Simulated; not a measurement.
BrH₃InNO, SMILES `[NH2][In]([OH])[Br]`. Charge 0, multiplicity 1. In takes the def2 core potential.

```xyz
7

N     0.3008   -1.2273    1.0525
In    0.1131    0.2290   -0.3095
O    -1.0797    1.7715   -0.0196
Br    1.5349    0.3056   -2.3214
H     0.6465   -2.1067    0.6951
H    -0.5163   -1.3960    1.6231
H    -0.9993    2.4238   -0.7203
```

Problem. List the harmonic frequencies (cm⁻¹, unscaled) at PBE0-D4/def2-TZVP. (An estimate is asked.)

Solution. The program gave: 88, 111, 127, 247, 263, 313, 452, 605, 639, 803, 845, 1552, 3561, 3666, 3887.

Problem. Is this a minimum?

Solution. Yes, all 15 modes are real.

Problem. Give the ideal-gas thermochemistry at 298.15 K and 1 bar (rigid rotor, harmonic oscillator; point group C1, symmetry number 1).

Solution. Zero-point energy 102.6 kJ/mol; H(298) − E = 123.6 kJ/mol; entropy 365.0 J/(mol·K), of which translation 176.6, rotation 118.7, vibration 69.8; G(298) − E = 14.8 kJ/mol. Modes under 100 cm⁻¹ are hindered rotations or soft bends, so the harmonic entropy is rough.

Wall-clock times of runs on this molecule (7 atoms): PBE0-D4/def2-TZVP relaxation, 25 s; PBE0-D4/def2-TZVP vibrational analysis, 65 s. They ran on one NVIDIA H100 GPU, with 2 threads of AMD EPYC 7R13. The hosts and some GPUs were shared, and the program was a development build.
